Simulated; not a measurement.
Values are calculated unless marked as measured or tabulated.
Task: Valence configurations of Am3+ (all share [Rn]). Code: a radial shooting solver on a logarithmic mesh with Libxc functionals. Model: non-relativistic Kohn-Sham, LDA (Slater exchange, Perdew-Wang correlation), spin-polarised, spherical densities, point nucleus; open shells are filled with parallel spins first (spin-orbit coupling, left out, can overturn this in heavy ions); relativity is left out, which matters for an element this heavy. Order these by energy: 5f6; 5f4 6d1 7p1; 5f5.5 7p0.5; 5f4 6d2; 5f5 6d0.5 7p0.5; 5f5 7p1; 5f5.5 6d0.5; 5f5 7s1; 5f4 7p2.

Result: From the lowest, in eV above it: 5f6 0.000; 5f5.5 6d0.5 7.011; 5f5.5 7p0.5 11.556; 5f5 6d0.5 7p0.5 19.552; 5f5 7s1 20.214; 5f5 7p1 24.510; 5f4 6d2 32.488; 5f4 6d1 7p1 43.357; 5f4 7p2 55.169. NIST lists [Rn] 5f6 as the ground configuration; this level of theory agrees among the configurations tried. The energies are those of spherical high-spin densities, not of single terms. Relativity is left out, which favours d and f over s occupation in heavy atoms.

Time and hardware: 9 timed runs behind this took 0.23 to 0.27 s of wall time each (median 0.25 s), on one thread (processor not recorded).
